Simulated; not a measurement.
System: PbCl, net charge 1, singlet state. SMILES: [Cl][Pb+]
Geometry: optimised at B3LYP-D3(BJ)/def2-TZVP.

Wanted: vertical triplet-singlet gap (E(triplet) - E(singlet); each state is the SCF solution reached for its spin), in eV. Correlated levels leave the core frozen; radicals and triplets are spin-unrestricted; no spin-orbit term is included. Frozen are the shells of the preceding noble gas and the d and f shells that filled before the atom's block. Past Kr the def2 sets carry scalar-relativistic core potentials. CBS marks a two-point X^-3 extrapolation of the correlation energy; Hartree-Fock from the larger set.

```tsv
level	program	vertical triplet-singlet gap (eV)
PBE0/def2-TZVPD	unnamed code	4.17
CAM-B3LYP/def2-TZVPD	unnamed code	4.14
wB97X-V/def2-TZVPD	unnamed code	4.23
B2PLYP/def2-TZVPD	unnamed code	4.23
MP2/def2-TZVPPD	unnamed code	4.27
MP2/def2-QZVPPD	unnamed code	4.32
CCSD(T)/CBS(def2-TZVPPD,def2-QZVPPD)	unnamed code	4.19
```
